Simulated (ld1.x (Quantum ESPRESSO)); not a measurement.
**Pseudopotential generation for Cu (Z = 29): ultrasoft, PBE, non-relativistic.**

ld1.x (Quantum ESPRESSO) 7.5 input, shortened:

```
&input
   title='Cu', zed=29., rel=0, dft='PBE', iswitch=3,
   config='[Ar] 3d10 4s0.5 4p0'
 /
 &inputp
   pseudotype=3, tm=.true., lloc=-2, rcloc=2.50,
   nlcc=.false.
 /
6
4S  1  0   0.50   0.00  1.90  2.50  0.0
4S  1  0   0.00   3.45  1.90  2.50  0.0
4P  2  1   0.00   0.00  2.20  2.65  0.0
4P  2  1   0.00   0.15  2.20  2.65  0.0
3D  3  2  10.00   0.00  0.90  1.20  0.0
3D  3  2   0.00   2.20  0.90  1.20  0.0
 &test
   configts(1)='3d10 4s0.5 4p0'
 /
```

Results:

| Property | Result |
| --- | --- |
| Configuration tests | test run stopped at test 1 of 7 (negative rho) |
| Lowest eigenvalue of the overlap operator | 0.60 (s channel) |

A Bessel basis up to 400 Ry misses an occupied level by 0.07 Ry, so cutoffs and ghosts were not judged.

Generation and tests took about 1.4 s on one core of a shared server CPU.
